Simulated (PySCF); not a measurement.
Cartesian coordinates in Å; atom numbers follow the order of the lines, from 1:
```xyz
23

C    -3.175   -0.571   -0.417
C    -1.767   -0.235    0.071
C    -1.787    0.481    1.420
Si   -0.808    0.753   -1.234
C     0.943    1.165   -0.652
C     1.771   -0.068   -0.268
Si    3.529    0.343    0.282
H    -3.163   -1.124   -1.369
H    -3.772    0.343   -0.575
H    -3.716   -1.189    0.320
H    -1.210   -1.185    0.189
H    -0.775    0.676    1.806
H    -2.320   -0.116    2.179
H    -2.306    1.452    1.349
H    -1.549    2.022   -1.541
H    -0.728   -0.055   -2.496
H     1.443    1.733   -1.456
H     0.869    1.865    0.199
H     1.285   -0.630    0.548
H     1.835   -0.774   -1.116
H     4.263    1.051   -0.814
H     4.289   -0.896    0.641
H     3.495    1.243    1.478
```

Geometry: PBE0-D3(BJ)/def2-SVP; GIAO shifts from PySCF 2.14, gas phase, non-relativistic, averaged over equivalent atoms.

At HF/pcSseg-1 (213 basis functions, 29 s wall time on 1 thread of an Intel Xeon, shared host):
| atoms | δ (ppm) |
| --- | --- |
| C1/C3 | 18.0 |
| C2 | 5.5 |
| C5 | 3.1 |
| C6 | 1.0 |
| Si4 | -16.4 |
| Si7 | -52.0 |
| H21/H22/H23 | 3.69 |
| H15/H16 | 3.61 |
| H8/H9/H10/H12/H13/H14 | 1.03 |
| H11 | 0.46 |
| H17/H18 | 0.30 |
| H19/H20 | 0.27 |

δ = σ(ref) − σ, references computed at the same level: ¹³C (σ = 190.85 ppm) and ²⁹Si (σ = 393.43 ppm) and ¹H (σ = 31.69 ppm) vs TMS.

Q: Predict the values at PBE0/pcSseg-1 on the same geometry.

A: 
| atoms | δ at PBE0/pcSseg-1 | change |
| --- | --- | --- |
| C1/C3 | 19.5 | +1.5 |
| C2 | 10.1 | +4.6 |
| C5 | 6.5 | +3.4 |
| C6 | 3.5 | +2.5 |
| Si4 | -20.3 | -3.9 |
| Si7 | -59.6 | -7.6 |
| H21/H22/H23 | 3.90 | +0.21 |
| H15/H16 | 3.89 | +0.28 |
| H8/H9/H10/H12/H13/H14 | 1.05 | +0.02 |
| H11 | 0.93 | +0.47 |
| H17/H18 | 0.61 | +0.31 |
| H19/H20 | 0.54 | +0.27 |

References, each an isolated molecule treated in the same way: TMS for ¹³C (σ = 184.41 ppm), ²⁹Si (σ = 351.99 ppm), ¹H (σ = 31.27 ppm).

The largest change is at Si7 (silicon bonded to C, 3 H). Cost: 213 basis functions, 66 s wall time on 1 thread of an Intel Xeon, shared host. The order of the carbon signals is the same at both levels.
